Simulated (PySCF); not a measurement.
Parent: `[CH2:1]=[N:2][SiH2:3][O:4][CH3:5]` with C1–N2–Si3–O4 126°, N2–Si3–O4–C5 58°, C2H7NOSi.

Computed, not measured: PBE0-D3(BJ)/def2-SVP geometry optimisation, gas phase (PySCF 2.14.0). One conformer each, not checked by frequencies here.

```json
{"coordinate of the parent": "C1=N2", "value": "1.261 Å"}
{"coordinate of the parent": "N2–Si3", "value": "1.753 Å"}
{"coordinate of the parent": "Si3–O4", "value": "1.654 Å"}
{"coordinate of the parent": "O4–C5", "value": "1.403 Å"}
{"coordinate of the parent": "C1–N2–Si3", "value": "125.4°"}
{"coordinate of the parent": "N2–Si3–O4", "value": "108.7°"}
{"coordinate of the parent": "Si3–O4–C5", "value": "124.2°"}
```

Problem. How does the shared frame change in `[CH3:1][O:2][SiH2:3][Br:4]` with C1–O2–Si3–Br4 179°, CH5BrOSi? Atoms pair as Si3 = Si3, O4 = O2, C5 = C1 (parent first).

Solution. 
```csv
parent,relative,value in the relative,change
Si3–O4,Si3–O2,1.653 Å,-0.001
O4–C5,O2–C1,1.403 Å,0.000
Si3–O4–C5,Si3–O2–C1,124.6°,+0.4
```

No shared bond changes by more than 0.004 Å. Bonds of the relative outside the shared frame: Si3–Br4 2.211 Å. Point group C1 → Cs.

Time and hardware: of two timed runs behind this (PBE0-D3(BJ)/def2-SVP geometry optimisation; inputs of 9 to 12 atoms), the shorter took 34 s of wall time and the longer 57 s, on one thread (processor not recorded).
